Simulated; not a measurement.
Consider the ligand exchange at the Si–C bond: `C[Si](F)(F)I` + HI → `F[Si](F)(I)I` + CH₄.

Gas-phase electronic energies from the program, PBE0-D4/def2-TZVP geometries. CBS: MP2 limit from def2 TZ/QZ plus the TZ coupled-cluster correction, frozen cores. This one scheme is used for every species. Functionals use def2-TZVPP. B3LYP here is the variant with VWN-RPA as its local correlation; programs differ in this. HSE06 is defined as in plane-wave codes. def2 core potentials past Kr. For I outer-core shells are correlated without core-valence functions, which leaves a few kJ/mol of doubt a bond.

```
             level  ΔE (kJ/mol)  difference from CCSD(T)/CBS
       LDA (SPW92)        -57.3                          8.1
         revPBE-D4        -67.1                         -1.7
           PBE0-D4        -64.9                          0.5
        r2SCANh-D4        -64.0                          1.4
          HSE06-D4        -65.4                          0.0
          BHLYP-D4        -65.6                         -0.2
            r2SCAN        -64.2                          1.2
             B3LYP        -59.5                          5.9
           r2SCANh        -63.7                          1.7
           LC-ωPBE        -56.7                          8.7
      MP2/def2-SVP        -56.6                          8.8
  CCSD(T)/def2-SVP        -50.7                         14.7
     HF/def2-TZVPP        -55.7                          9.7
SCS-MP2/def2-TZVPP        -62.8                          2.6
   CCSD/def2-TZVPP        -54.0                         11.4
      HF/CBS(def2)        -56.6                          8.8
       CCSD(T)/CBS        -65.4                            0
```

Largest T1 diagnostic among the species: 0.010.

Leaving LDA and LC-ωPBE aside and taking each functional with its dispersion term where it has one, the values, not all of them listed here, spread over 9.6 kJ/mol, from revPBE-D4 to CAM-B3LYP-D4. LDA lies +6.9 kJ/mol from PBE without D4. The D4 term adds −4.9 kJ/mol with B3LYP and −2.4 kJ/mol with PBE0; it sums over pairs of atoms, weighted by their polarisabilities, and B3LYP, whose exchange is more repulsive, gets the larger term.

CCSD(T)/CBS has its own doubt, a few kJ/mol and more with outer-core shells, so smaller differences from it don't rank the levels.

Wall times of runs on species here (2 to 8 atoms): revPBE-D4/def2-TZVPP single point (4 runs), 0.25 to 1.6 s each; BHLYP-D4/def2-TZVPP single point (4 runs), 0.25 to 3.6 s each; CAM-B3LYP-D4/def2-TZVPP single point (4 runs), 0.35 to 3.3 s each; CCSD(T)/def2-SVP single point (4 runs), 0.2 to 6.5 s each; PBE0-D4/def2-TZVP relaxation (4 runs), 0.85 to 22 s each; CCSD(T)/def2-TZVPP single point (4 runs), 0.55 s to 3 min each. They ran on 2 to 4 threads of AMD EPYC 9B45 or Arm Neoverse V1 (where recorded). Some hosts were shared, so the times are rough. The program was a development build.
